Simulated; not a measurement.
Isolated molecules relaxed with PBE0-D4/def2-TZVP; ΔE leaves out vibrations. CBS: MP2 limit from def2 TZ/QZ plus the TZ coupled-cluster correction, frozen cores. This one scheme is used for every species. DFT in def2-TZVPP. B3LYP here is the variant with VWN-RPA as its local correlation; programs differ in this. Elements past krypton have def2 core potentials. For Mo outer-core shells are correlated without core-valence functions, which leaves a few kJ/mol of doubt a bond.

Reaction (ligand exchange at a Mo–C bond): `[CH3][Mo](=[O])(=[O])[Cl]` + H–F → `[O]=[Mo](=[O])([F])[Cl]` + CH₄

CCSD(T)/CBS gives -115.1 kJ/mol.

Another level gave -130.5 kJ/mol. Which?
A. LDA (SPW92)/def2-TZVPP
B. SCS-MP2/def2-TZVPP
C. LC-ωPBE/def2-TZVPP
D. B3LYP-D4/def2-TZVPP

A. LDA (SPW92) -130.5, SCS-MP2/def2-TZVPP -125.7, LC-ωPBE -140.3, B3LYP-D4 -134.7 kJ/mol.

Largest T1 diagnostic among the species: 0.025, so the coupled-cluster value is less sure than usual.

At CCSD(T), def2-SVP lies −21.7 kJ/mol from the extrapolated value and def2-TZVPP −3.0 kJ/mol. From r2SCAN to r2SCAN0 (25 % exact exchange), in def2-TZVPP and without D4, ΔE moves by +11.4 kJ/mol. Leaving LDA and LC-ωPBE aside and taking each functional with its dispersion term where it has one, the values, not all of them listed here, spread over 25.0 kJ/mol, from B97M-V to PBE-QIDH. LDA lies +8.9 kJ/mol from PBE without D4.

CCSD(T)/CBS has its own doubt, a few kJ/mol and more with outer-core shells, so smaller differences from it don't rank the levels.

Wall times of runs on species here (2 to 8 atoms): PBE0-D4/def2-TZVPP single point (4 runs), 0.15 to 11 s each on 2 to 4 threads; CCSD(T)/def2-TZVPP single point (4 runs), 0.25 s to 1.8 min each on 2 to 4 threads, plus one NVIDIA H100 GPU for one of the runs. The processor was Arm Neoverse V1 (where recorded). Some hosts and some GPUs were shared, so the times are rough. The program was a development build.
